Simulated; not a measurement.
`[OH][Al]([Cl])[CH2][SiH3]` + H₂ → `[OH][AlH][Cl]` + `C[SiH3]` at 600 K and 1 bar (hydrogenolysis of the Al–C bond).

Computed with an electronic-structure code on PBE0-D4/def2-TZVP structures; ΔE is electronic, products minus reactants. CBS: MP2 limit from def2 TZ/QZ plus the TZ coupled-cluster correction, frozen cores. This one scheme is used for every species. Each species was taken in one conformer, which may not be the lowest.

```json
{"species": "`[OH][Al]([Cl])[CH2][SiH3]`", "CCSD(T)/CBS energy (Eh)": "-1107.85855", "H − E (kJ/mol)": "248.4", "S (J/(mol·K))": "502.9"}
{"species": "H₂", "CCSD(T)/CBS energy (Eh)": "-1.17544", "H − E (kJ/mol)": "43.9", "S (J/(mol·K))": "150.8"}
{"species": "`[OH][AlH][Cl]`", "CCSD(T)/CBS energy (Eh)": "-778.29577", "H − E (kJ/mol)": "96.0", "S (J/(mol·K))": "342.8"}
{"species": "`C[SiH3]`", "CCSD(T)/CBS energy (Eh)": "-330.73916", "H − E (kJ/mol)": "199.7", "S (J/(mol·K))": "315.0"}
```

H − E and S are ideal-gas, rigid-rotor, harmonic terms from PBE0-D4/def2-TZVP, for one conformer and one mirror image of each species. For small species the MP2-based limit differs from directly extrapolated CCSD(T) by up to some mEh (0.8 for H₂); such offsets cancel only in part. 1 Eh = 2625.50 kJ/mol, R = 8.31446 J/(mol·K).

Q: By hand: ΔE, ΔH, ΔS and ΔG.

A: ΔE = (-778.29577) + (-330.73916) − (-1107.85855) − (-1.17544) = -0.00094 Eh = -2.5 kJ/mol. Δ(H − E) = 96.0 + 199.7 − 248.4 − 43.9 = 3.4, so ΔH = 0.9 kJ/mol. ΔS = 342.8 + 315.0 − 502.9 − 150.8 = 4.1 J/(mol·K). ΔG = 0.9 − 600 × (4.1)/1000 = -1.6 kJ/mol.

Q: By hand: the equilibrium constant, and the temperature at which ΔG would vanish if ΔH and ΔS stayed fixed.

A: log₁₀ K = −ΔG/(RT ln 10) = 0.1. ΔG = 0 at ΔH/ΔS = 220 K, though so small a ΔH makes that figure unsure.

TΔS isn't small against ΔH here. The sign of ΔG lies within the doubt. A doubt of 5 kJ/mol in ΔE shifts log₁₀ K by 0.4 here. Other conformers and mirror images would add mixing entropy, several J/(mol·K) or more a flexible species. Modes under 60 cm⁻¹, often nearly free rotors, make the harmonic entropy too high. These are equilibria of isolated gas molecules and say nothing of rates. Largest T1 diagnostic: 0.011 (customary marks: 0.02 for closed shells, 0.045 for open ones).

Wall times of runs on species here (2 to 11 atoms): PBE0-D4/def2-TZVP relaxation (4 runs), 0.15 to 57 s each; PBE0-D4/def2-TZVP vibrational analysis (4 runs), 0.15 s to 2.4 min each. They ran on 2 to 4 threads of Arm Neoverse V2 (where recorded). Some hosts were shared with other jobs. The program was a development build.
